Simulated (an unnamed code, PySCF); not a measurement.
H2Cl2O2Si (SMILES O[Si](O)(Cl)Cl), singlet, geometry from GFN2-xTB, with bond 6-1 at 2.4 times its length. Base run: CASSCF(2,3)/STO-3G in PySCF.

The PySCF input:
```python
from pyscf import gto, scf, mcscf
import numpy

mol = gto.M(
    atom='''
O    -0.008266   -1.594028   -0.845014
Si   -0.217609   -0.202805   -0.039765
O    -1.724962   -0.021285    0.528293
Cl    0.221614    1.198093   -1.398517
Cl    0.916836   -0.137093    1.606551
H     0.089423   -3.635556    0.188526
H    -2.473747    0.169442   -0.031739
''',
    basis='sto-3g',
    charge=0,
    spin=0,
    verbose=4,
)

mf = scf.RHF(mol)
mf.kernel()
mc = mcscf.CASSCF(mf, 3, 2)
mc.fix_spin_(ss=0.0)
mc.kernel()
occ = numpy.linalg.eigvalsh(mc.fcisolver.make_rdm1(mc.ci, mc.ncas, mc.nelecas))[::-1]
ss = mc.fcisolver.spin_square(mc.ci, mc.ncas, mc.nelecas)[0]
print('natural occupations', occ.round(4), ' <S^2>', round(ss, 4))
```

Programs used: unnamed code, PySCF; a row that names a program was run with it.

Each row names what was changed in the base input (with any setting that the change needs).

```
change                                                ΔE vs base (kcal/mol)  natural occupations  <S^2> of the state        outcome
----------------------------------------------------  ---------------------  -------------------  ------------------  -------------
base                                                                  0.000       1.24 0.76 0.00                0.00      converged
active space = 8 electrons, 9 orbitals                                    -                    -                   -  not converged
active space = 8 electrons, 8 orbitals                           (withheld)           (withheld)                0.00      converged
fix_spin_ = off                                                       0.000       1.24 0.76 0.00                0.00      converged
code = unnamed; correction = SC-NEVPT2, all electrons                 -56.52                    -                   -      converged
solver = newton                                                       0.000       1.24 0.76 0.00                0.00      converged
correction = SC-NEVPT2                                               -55.92       1.24 0.76 0.00                0.00      converged
orbitals = fixed (CASCI)                                         (withheld)           (withheld)                0.00      converged
active space = 6 electrons, 7 orbitals                           (withheld)           (withheld)                0.00      converged
state_average = 2 states                                              0.065                    -                   -      converged
code = unnamed                                                         0.006                    -                   -      converged
```

Q: Complete the blanks.

A: 
- active space = 8 electrons, 8 orbitals, ΔE vs base (kcal/mol): -33.56
- active space = 8 electrons, 8 orbitals, natural occupations: 1.98 1.98 1.98 1.25 0.75 0.03 0.02 0.02
- orbitals = fixed (CASCI), ΔE vs base (kcal/mol): 15.84
- orbitals = fixed (CASCI), natural occupations: 1.27 0.73 0.00
- active space = 6 electrons, 7 orbitals, ΔE vs base (kcal/mol): -19.34
- active space = 6 electrons, 7 orbitals, natural occupations: 1.98 1.98 1.25 0.75 0.03 0.01 0.00

Active orbitals are taken around the Fermi level unless the row says otherwise; CASSCF can end in different local minima, and two programs can end on different orbitals. State-averaged rows give the lowest state.

The unnamed code warned in this series: the state or the total is in doubt.
